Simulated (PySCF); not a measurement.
# Partial charges of `C=C[n+]1cc[nH]c1`

Compound: C₅H₇N₂ (charge +1).
Structure used (GFN2-xTB), in Å, numbered top down from 1:
```
atom  x, y, z in Å
C1    -2.427    0.500    0.064
C2    -1.482   -0.291   -0.414
N3    -0.107   -0.165   -0.141
C4     0.848   -1.002   -0.651
C5     2.055   -0.586   -0.179
N6     1.814    0.497    0.609
C7     0.505    0.740    0.623
H8    -2.241    1.333    0.719
H9    -3.455    0.327   -0.199
H10   -1.703   -1.120   -1.070
H11    0.610   -1.820   -1.301
H12    3.036   -0.979   -0.350
H13    2.516    1.031    1.104
H14    0.031    1.535    1.164
```

Density: PBE0/pcSseg-1 (PySCF); schemes: Mulliken, IAO, Hirshfeld and ESP-fitted. Isolated species at its GFN2-xTB geometry (one conformer only).

Task: Which atoms carry the lowest charge in the Mulliken, IAO, Hirshfeld and ESP-fitted schemes?

Result: The schemes don't all agree: Mulliken N3 (-0.568); IAO C1 (-0.271); Hirshfeld C1 (-0.046); ESP-fitted C1 (-0.328).

Task: Do the Mulliken, IAO, Hirshfeld and ESP-fitted schemes agree on where the charge is highest?

Result: The schemes don't all agree: Mulliken C7 (+0.461); IAO H13 (+0.343); Hirshfeld H13 (+0.208); ESP-fitted N3 (+0.399).

Task: At which atom do the 4 schemes differ most?

Result: At N3: from -0.568 (Mulliken) to +0.399 e (ESP-fitted), 0.967 e apart.

Task: Tabulate the Mulliken, IAO, Hirshfeld and ESP-fitted charges.

Result: In e:

```
atom                          environment  Mulliken     IAO  Hirshfeld  ESP-fitted
  C1                 terminal =CH2 carbon    -0.135  -0.271     -0.046      -0.328
  C2      vinylic carbon bearing nitrogen    +0.072  -0.067     +0.022      -0.273
  N3       three-coordinate ring nitrogen    -0.568  -0.001     +0.048      +0.399
  C4  aromatic CH next to a ring nitrogen    +0.132  -0.074     +0.029      -0.301
  C5  aromatic CH next to a ring nitrogen    +0.132  -0.065     +0.035      -0.032
  N6                        ring nitrogen    -0.361  -0.163     +0.003      -0.238
  C7  aromatic CH next to a ring nitrogen    +0.461  +0.080     +0.126      -0.018
  H8                     vinylic hydrogen    +0.157  +0.169     +0.074      +0.202
  H9                     vinylic hydrogen    +0.183  +0.206     +0.092      +0.241
 H10                     vinylic hydrogen    +0.154  +0.191     +0.084      +0.236
 H11                    aromatic hydrogen    +0.164  +0.215     +0.104      +0.261
 H12                    aromatic hydrogen    +0.172  +0.219     +0.108      +0.228
 H13                         N–H hydrogen    +0.250  +0.343     +0.208      +0.397
 H14                    aromatic hydrogen    +0.187  +0.219     +0.113      +0.225
```

Mean size of the charges over all atoms: ESP-fitted 0.241 e, Mulliken 0.223 e, IAO 0.163 e, Hirshfeld 0.078 e. Each set sums to the total charge, 1, to within 0.001 e. The ESP scheme fits charges at the nuclei, held to the total charge, to the electrostatic potential on points at 1.4 to 2.0 times the van der Waals radii. The Mulliken scheme gives each basis function's population to the atom it is centred on and halves the overlap population of two atoms between them.

Task: Sum the charges by element.

Result: 
| element | atoms | Mulliken | IAO | Hirshfeld | ESP-fitted |
| --- | --- | --- | --- | --- | --- |
| C | 5 | +0.662 | -0.398 | +0.166 | -0.952 |
| N | 2 | -0.928 | -0.165 | +0.051 | +0.161 |
| H | 7 | +1.266 | +1.562 | +0.783 | +1.791 |

Task: How closely do the schemes follow one another over all atoms?

Result: Correlation coefficient and root-mean-square difference: IAO with Hirshfeld 0.92, 0.119 e; IAO with ESP-fitted 0.84, 0.142 e; Hirshfeld with ESP-fitted 0.75, 0.212 e; Mulliken with Hirshfeld 0.59, 0.222 e; Mulliken with IAO 0.55, 0.214 e; Mulliken with ESP-fitted 0.11, 0.338 e.

Time and hardware: the PBE0/pcSseg-1 NMR shielding run behind this (14 atoms in its input) took 30 s of wall time on one thread of Intel Xeon Platinum 8175M, with a peak memory of 0.72 GiB. The host was shared with other jobs.
